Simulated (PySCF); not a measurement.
# C3H3, SMILES `c1c[cH+]1` (charge 1, multiplicity 1)

All values below come from TPSSh-D3(BJ)/def2-TZVP // PBE0-D3(BJ)/def2-SVP (PySCF).

```json
{
 "HOMO": "-16.86 eV",
 "LUMO": "-8.33 eV",
 "HOMO–LUMO gap": "8.52 eV",
 "S1 excitation (TDA)": "7.40 eV",
 "S1 oscillator strength": "0.000",
 "T1 excitation (TDA)": "6.78 eV",
 "S1–T1 gap (TDA)": "0.62 eV",
 "vertical ionisation energy (Delta-SCF)": "20.45 eV",
 "adiabatic ionisation energy (no zero-point term)": "19.44 eV",
 "hole reorganisation energy (four-point)": "2.124 eV",
 "vertical electron affinity (Delta-SCF)": "5.37 eV",
 "adiabatic electron affinity (no zero-point term)": "6.06 eV",
 "electron reorganisation energy (four-point)": "1.916 eV",
 "total_energy": "-3150.81 eV",
 "cost": "around 5 core-minutes (rough)"
}
```

Bond lengths (Å): C1–C2 1.364, C1–C3 1.364, C1–H4 1.094, C2–C3 1.364, C2–H5 1.094, C3–H6 1.094. Bond angles (°): C2–C1–C3 60.0, C2–C1–H4 150.0, C3–C1–H4 150.0, C1–C2–C3 60.0, C1–C2–H5 150.0, C3–C2–H5 150.0, C1–C3–C2 60.0, C1–C3–H6 150.0, C2–C3–H6 150.0.
Charge +1, spin multiplicity 1.
